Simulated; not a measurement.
Worked example: the enthalpy of C2H3BrO + NH3 → C2H5NO + HBr

Gas-phase species: C2H3BrO `CC(=O)Br`, singlet; NH3 (ammonia) `N`, singlet; C2H5NO (acetamide) `CC(N)=O`, singlet; HBr (hydrogen bromide), singlet. The partners trade Br for NH2: C–Br and H–NH2 bonds give way to C–NH2 and H–Br.

Shapes, held fixed at every level: PBE0-D4/def2-TZVP. Flexible molecules stand in one conformer, not always the lowest. Programs: an electronic-structure code. The zero-point and thermal terms to 298 K, harmonic and unscaled (PBE0-D4/def2-TZVP), stand in the table.

At MP2/def2-SVP; 1 Eh = 2625.50 kJ/mol:

```
species   energy (Eh)  H(298 K) − E (kJ/mol)  tabulated ΔfH (kJ/mol)
C2H3BrO  -2725.016901                  138.2                  -190.4
    NH3    -56.335091                  100.5                   -45.6
 C2H5NO   -208.445171                  209.6                  -238.3
    HBr  -2572.926148                   24.6                   -35.9
```

Question: Work out the reaction enthalpy at 298 K from the calculation and from the table of heats.

Answer: 
1. Electronic: (-208.445171) + (-2572.926148) − [(-2725.016901) + (-56.335091)] = -0.019327 Eh = -50.7 kJ/mol.
2. Zero-point and thermal: (209.6) + (24.6) − [(138.2) + (100.5)] = -4.5 kJ/mol.
3. Computed ΔH = -55.2 kJ/mol.
4. From the heats of formation (Active Thermochemical Tables, CRC Handbook of Chemistry and Physics): (-238.3) + (-35.9) − [(-190.4) + (-45.6)] = -38.2 kJ/mol.
5. Computed less tabulated: -17.0 kJ/mol. Tabulated heats carry uncertainties of their own.

Relativity is left out for Br. Outer-core shells of Br are correlated, in sets that cover them unevenly.

Timing: 8 timed runs behind this (inputs of 2 to 9 atoms) took 0.45 to 54 s of wall time each (median 3.1 s), on 2 to 4 threads of various AMD EPYC, Arm Neoverse and Intel Xeon processors. Launch command of the longest: `dft run in.yaml --threads 4 --pin off --events-out ev --progress --plain --max-ram 10444MiB`. The hosts were shared, and the program was a development build.
